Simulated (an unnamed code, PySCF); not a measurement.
Gas-phase reaction 2 R1 + R2 → P1, each structure at its B3LYP-D3(BJ)/def2-TZVP stationary point, reached from a drawn start (curvature not checked).
R1: H2O (SMILES O), charge 0, multiplicity 1.
R2, CH2O3 (SMILES O=C(O)O) (charge 0, multiplicity 1):
```json
[
 {"atom": "O", "x (Å)": "1.1083", "y (Å)": "-0.6205", "z (Å)": "0.0439"},
 {"atom": "C", "x (Å)": "-0.0040", "y (Å)": "0.1222", "z (Å)": "-0.0110"},
 {"atom": "O", "x (Å)": "-0.0428", "y (Å)": "1.3192", "z (Å)": "-0.1187"},
 {"atom": "O", "x (Å)": "-1.0658", "y (Å)": "-0.6884", "z (Å)": "0.0739"},
 {"atom": "H", "x (Å)": "1.8546", "y (Å)": "-0.0084", "z (Å)": "-0.0195"},
 {"atom": "H", "x (Å)": "-1.8503", "y (Å)": "-0.1241", "z (Å)": "0.0315"}
]
```
P1, CH6O5 (SMILES O.O.O=C(O)O) (charge 0, multiplicity 1):
```xyz
12

O      0.48298    -0.91678    -0.70333
C     -0.46989    -0.32315    -1.40132
O     -0.61515     0.87084    -1.54268
O     -1.28643    -1.24539    -1.93746
H      1.06118    -0.18929    -0.31835
H     -1.95465    -0.76096    -2.44193
O      0.01273    -0.25559     2.27513
H     -0.79920    -0.18232     2.78640
H     -0.13796    -0.95034     1.62091
O      1.58436     1.17837     0.44513
H      1.00778     1.76635    -0.06395
H      1.11424     1.00825     1.28136
```

P less R. No zero-point or thermal terms. One arrangement of each flexible species, with no search for the lowest. No counterpoise correction.

Codes used: unnamed code (Gaussian basis) for Hartree–Fock, density functionals and correlated methods; PySCF for the D3/D4 terms. All values are computed, each at the level named.

Q: One of these levels gives -10.64 kcal/mol for the reaction energy. Which one is it?
(A) r2SCAN-D4/def2-TZVPPD
(B) revPBE/def2-TZVPPD
(C) BLYP/def2-TZVPPD
(D) BHLYP/def2-TZVPPD

A: B, revPBE/def2-TZVPPD. The others give -12.70 (BLYP/def2-TZVPPD), -18.41 (r2SCAN-D4/def2-TZVPPD), -14.91 (BHLYP/def2-TZVPPD)

The unnamed code is an electronic-structure program.
